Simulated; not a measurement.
A set of 12 reactions (ligand exchange), with CCSD(T)/CBS values in kJ/mol:

| reaction | ΔE |
| --- | --- |
| `BN(C)CN` + NH₃ → `BN` + `CNCN` | 13.8 |
| `OB(O)[Te][SiH3]` + `FC(F)(F)S` → `OB(O)SC(F)(F)F` + `[SiH3][TeH]` | -16.3 |
| `[CH3][Hf]([F])([F])[F]` + `N=C=O` → `O=C=[N][Hf]([F])([F])[F]` + CH₄ | -174.0 |
| `CC1(F)C=C1[SiH3]` + `[OH][AlH][SiH3]` → `[SiH3][O][AlH][SiH3]` + `CC1(F)C=C1` | -84.0 |
| `F/C(S)=C\[SiH3]` + `[SiH3]S[SiH2]S` → `[SiH3]S[SiH2]S[SiH3]` + `C=C(F)S` | -59.6 |
| `O[Si](O)(O)Cl` + NH₃ → `N[Si](O)(O)O` + HCl | 35.8 |
| `[SiH3][CH]1[AlH][SiH2]1` + `NC(=O)S` → `O=C(S)N[SiH3]` + `[CH2]1[AlH][SiH2]1` | 0.9 |
| `[BH2][AlH2]` + `O[SiH](S)Cl` → `BO[SiH](S)Cl` + `[AlH3]` | -159.6 |
| `CS[Si](F)(Cl)Cl` + H–F → `CS[Si](F)(F)Cl` + HCl | -46.0 |
| `BOB[SiH3]` + `N=C=C(O)F` → `OC(F)=C=N[SiH3]` + `BOB` | -73.1 |
| `C[O][GeH]([F])[O]C` + H₂S → `C[O][GeH]([SH])[O]C` + H–F | 18.2 |
| `BOB[SiH3]` + H–F → `BOBF` + SiH₄ | -181.1 |

Gas-phase electronic energies from the program, PBE0-D4/def2-TZVP geometries. CBS: MP2 limit from def2 TZ/QZ plus the TZ coupled-cluster correction, frozen cores. This one scheme is used for every species. DFT in def2-TZVPP. B3LYP here is the variant with VWN-RPA as its local correlation; programs differ in this. Elements past krypton have def2 core potentials. For Ge, Hf, Te outer-core shells are correlated without core-valence functions, which leaves a few kJ/mol of doubt a bond. Scalar relativity is left out up to krypton. Each species was taken in one conformer, which may not be the lowest. Close contacts that the SMILES don't draw, and that count in the energies: H···Al 1.90 Å in `[SiH3][CH]1[AlH][SiH2]1`.

Give the mean, mean absolute and largest difference (level minus CCSD(T)/CBS, kJ/mol) for: PBE-D4, r2SCAN-D4, PBE0-D4, ωB97M-V, PBE, r2SCAN, B3LYP, HF/def2-TZVPP, SCS-MP2/def2-TZVPP, CCSD(T)/def2-TZVPP, HF/def2-QZVPP, MP2/def2-QZVPP, MP2/CBS(def2), CCSD/CBS(def2). (An estimate is asked.)

Computed: 
```json
{"level": "PBE-D4", "mean": "6.4", "mean absolute": "7.7", "largest": "16.5"}
{"level": "r2SCAN-D4", "mean": "0.6", "mean absolute": "4.7", "largest": "-10.6"}
{"level": "PBE0-D4", "mean": "3.5", "mean absolute": "5.3", "largest": "13.5"}
{"level": "ωB97M-V", "mean": "-1.5", "mean absolute": "3.6", "largest": "-11.4"}
{"level": "PBE", "mean": "6.4", "mean absolute": "7.6", "largest": "17.1"}
{"level": "r2SCAN", "mean": "0.7", "mean absolute": "5.3", "largest": "-11.6"}
{"level": "B3LYP", "mean": "-2.8", "mean absolute": "7.6", "largest": "17.0"}
{"level": "HF/def2-TZVPP", "mean": "-12.4", "mean absolute": "18.8", "largest": "31.8"}
{"level": "SCS-MP2/def2-TZVPP", "mean": "-4.1", "mean absolute": "6.1", "largest": "-11.7"}
{"level": "CCSD(T)/def2-TZVPP", "mean": "-1.2", "mean absolute": "3.0", "largest": "-5.6"}
{"level": "HF/def2-QZVPP", "mean": "-12.7", "mean absolute": "19.6", "largest": "34.8"}
{"level": "MP2/def2-QZVPP", "mean": "-1.9", "mean absolute": "4.6", "largest": "-13.5"}
{"level": "MP2/CBS(def2)", "mean": "-1.3", "mean absolute": "5.3", "largest": "-13.9"}
{"level": "CCSD/CBS(def2)", "mean": "-1.4", "mean absolute": "2.4", "largest": "-5.0"}
```

The largest T1 diagnostic in the set is 0.018, for `N=C=O` (customary mark 0.02).

CCSD(T)/CBS is a level of theory with its own doubt, and the functionals carry their triple-zeta basis error, so these figures describe this set and don't rank the functionals.

Wall times of runs on species here (2 to 14 atoms): PBE-D4/def2-TZVPP single point (43 runs), 0.2 to 7 s each on 2 to 4 threads, plus one NVIDIA H100 GPU for 4 of the runs; r2SCAN-D4/def2-TZVPP single point (43 runs), 0.45 to 11 s each on 2 to 4 threads, plus one NVIDIA H100 GPU for 4 of the runs; wB97M-V/def2-TZVPP single point (43 runs), 0.55 to 25 s each on 2 to 4 threads, plus one NVIDIA H100 GPU for 4 of the runs; CCSD(T)/def2-QZVPP single point (11 runs), 0.75 s to 3.7 min each on 2 to 4 threads; PBE0-D4/def2-TZVP relaxation (43 runs), 0.6 to 93 s each on 2 to 4 threads, plus one NVIDIA H100 GPU for 4 of the runs; PBE0-D4/def2-TZVP vibrational analysis (32 runs), 1.2 s to 4.4 min each on 2 to 4 threads. They ran on various AMD EPYC, Arm Neoverse and Intel Xeon processors (where recorded). Some hosts and some GPUs were shared, so the times are rough. The program was a development build.
